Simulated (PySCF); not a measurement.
Molecule: `C[SiH2]C[SiH3]`, C₂H₁₀Si₂.

Numbering as in the mapped SMILES `[CH3:1][SiH2:2][CH2:3][SiH3:4]` (H(Xn): hydrogen on atom n).

Spin–spin couplings on one PBE0-D3(BJ)/def2-SVP geometry, PySCF 2.14, gas phase, non-relativistic, equivalent pairs averaged (spin–dipole term only in couplings to heteroatoms); isotopes 29Si, 1H, 13C; functional B3LYP.

How do the couplings (Hz) change with the basis set? Times are CPU seconds on shared hosts with different chips, so compare them loosely. Far from the basis limit: 6-31G*, pcJ-0, def2-TZVP, cc-pVTZ.

Answers


```
basis set  functions  1J(Si4,H(Si4))  1J(Si2,H(Si2))  1J(C1,H(C1))  1J(C3,H(C3))  1J(C1,Si2)  1J(C3,Si4)  1J(Si2,C3)  core-s
   6-31G*         84          -177.6          -171.9         137.7         135.0       -54.7       -52.1       -49.5      17
    pcJ-0         90          -207.0          -205.2         112.0         109.3       -40.1       -33.7       -33.7     9.1
def2-TZVP        196          -164.4          -160.9         122.8         118.7       -44.2       -38.2       -36.8      30
  cc-pVTZ        268          -152.4          -147.6         115.8         111.9       -39.3       -34.6       -33.5      51
```

The Fermi-contact term samples the wavefunction at the nucleus, which is why sets with added tight s functions (names with J) are made for couplings.

Hardware for the timed runs behind this: one thread of Arm Neoverse N1 or Arm Neoverse V2. The machines were shared with other jobs.
